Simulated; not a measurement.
Species: Pt+. Configuration: [Kr] 4d10 4f14 5s2 5p5.75 5d9 6p0.25 (fractional occupations, a model configuration).

Method: Dirac Kohn-Sham, LDA (Slater exchange, Perdew-Wang correlation), spin-unpolarised, spherical densities, finite nucleus; open shells fill j = l - 1/2 first; Fermi nuclear charge, rms radius 5.427 fm; computed with a radial shooting solver on a logarithmic mesh with Libxc functionals.

Energy parts (hartree):
total: -18431.7476
kinetic: 21068.9857
electron-nucleus: -46313.9440
Hartree: 7159.6546
exchange-correlation: -346.4440

Orbitals (lengths in bohr, moments of r in powers of bohr):
| orbital | occ. | eigenvalue (hartree) | <r^2> | <r^4> |
|---|---|---|---|---|
| 1s1/2 | 2 | -2874.499 | 0.0004068 | 4.534e-07 |
| 2s1/2 | 2 | -504.9751 | 0.006153 | 0.00006636 |
| 2p1/2 | 2 | -484.3133 | 0.004359 | 0.00003949 |
| 2p3/2 | 4 | -420.8469 | 0.005549 | 0.00006038 |
| 3s1/2 | 2 | -118.8700 | 0.04002 | 0.002423 |
| 3p1/2 | 2 | -109.5360 | 0.03651 | 0.002115 |
| 3p3/2 | 4 | -95.58844 | 0.04296 | 0.002893 |
| 3d3/2 | 4 | -79.92677 | 0.03300 | 0.001927 |
| 3d5/2 | 6 | -76.91767 | 0.03476 | 0.002118 |
| 4s1/2 | 2 | -25.80113 | 0.1949 | 0.05502 |
| 4p1/2 | 2 | -21.83546 | 0.1991 | 0.05893 |
| 4p3/2 | 4 | -18.50453 | 0.2325 | 0.08025 |
| 4d3/2 | 4 | -11.98054 | 0.2470 | 0.09728 |
| 4d5/2 | 6 | -11.36094 | 0.2590 | 0.1069 |
| 4f5/2 | 6 | -3.01695 | 0.3199 | 0.2148 |
| 4f7/2 | 8 | -2.88982 | 0.3293 | 0.2283 |
| 5s1/2 | 2 | -4.10159 | 1.018 | 1.512 |
| 5p1/2 | 2 | -2.82917 | 1.206 | 2.204 |
| 5p3/2 | 3.75 | -2.27250 | 1.454 | 3.238 |
| 5d3/2 | 4 | -0.60501 | 2.986 | 16.85 |
| 5d5/2 | 5 | -0.55279 | 3.259 | 20.30 |
| 5f5/2 | 0 | -0.03473 | 247.7 | 98450 |
| 5f7/2 | 0 | -0.03473 | 247.7 | 98480 |
| 6s1/2 | 0 | -0.50638 | 7.993 | 98.85 |
| 6p1/2 | 0.25 | -0.29484 | 12.78 | 263.5 |
| 6p3/2 | 0 | -0.25591 | 15.55 | 386.7 |

The highest occupied level is 6p1/2 at -8.023 eV. The configuration is held as typed, so some empty levels lie below it. The density falls to 0.001 e/bohr^3 at r = 3.95 bohr.

Cost: the calculation behind this took 0.23 s (wall time) on one thread (processor not recorded).
